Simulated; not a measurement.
```yaml
crystal:
  periodic: [false, false, false]
  atoms:
    - {symbol: C, position_ang: [0.289641, -2.067269, 0.179350]}
    - {symbol: C, position_ang: [1.085710, -0.788286, 0.235685]}
    - {symbol: F, position_ang: [1.603836, -0.557749, -1.051771]}
    - {symbol: O, position_ang: [0.367342, 0.297411, 0.628357]}
    - {symbol: Ga, position_ang: [-0.714919, 1.182341, -0.518066]}
    - {symbol: N, position_ang: [-1.145140, 2.780409, 0.193796]}
    - {symbol: H, position_ang: [0.918866, -2.899748, -0.139017]}
    - {symbol: H, position_ang: [-0.536524, -1.959930, -0.528073]}
    - {symbol: H, position_ang: [-0.117128, -2.285593, 1.167874]}
    - {symbol: H, position_ang: [1.963883, -0.886162, 0.886326]}
    - {symbol: H, position_ang: [-1.242454, 0.604531, -1.851033]}
    - {symbol: H, position_ang: [-1.729918, 3.462500, -0.254930]}
    - {symbol: H, position_ang: [-0.743205, 3.117534, 1.051502]}
basis:
  gaussian: {orbitals: 6-31G}
hamiltonian: {xc: {name: HF}}
correlation: {method: mp2, frozen_orbitals: {C: 9}}
```

```sh
$ dft run in.yaml --threads 2 --pin off --events-out ev --progress --plain --max-ram 32768MiB --backend cpu
```

Shortened log:

```
Functional definition: HF
Error: "frozen_orbitals" has no count for F
```

Question: What is wrong with this run?

Answer: Frozen orbitals are typed for one element alone, and the program wants a count for each. The program refused the input.
